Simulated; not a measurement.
All-electron atom: Br16+ in [Ar] 4p1 (not the ground configuration).

Method: scalar-relativistic Kohn-Sham, exchange-only B88, spin-unpolarised, spherical densities, finite nucleus; Fermi nuclear charge, rms radius 4.1629 fm; computed with a radial shooting solver on a logarithmic mesh with Libxc functionals.

Energy parts (hartree):
part                   energy
total             -2466.81492
kinetic            2525.04111
electron-nucleus  -5533.45050
Hartree             613.79449
exchange            -72.20002

Orbitals (lengths in bohr, moments of r in powers of bohr; <r^-3> diverges for s and p1/2):
| orbital | occ. | eigenvalue (hartree) | <1/r> | <r^-3> |
|---|---|---|---|---|
| 1s | 2 | -511.1666 | 35.65 | - |
| 2s | 2 | -85.50139 | 7.940 | - |
| 2p | 6 | -78.06027 | 7.759 | 1366 |
| 3s | 2 | -26.91702 | 2.951 | - |
| 3p | 6 | -24.53494 | 2.848 | 274.6 |
| 4p | 1 | -11.59602 | 1.376 | 85.44 |

The highest occupied level is 4p at -315.54 eV. The density falls to 0.001 e/bohr^3 at r = 1.92 bohr.

Cost: the run behind this took 0.06 s of wall time on one thread (processor not recorded).
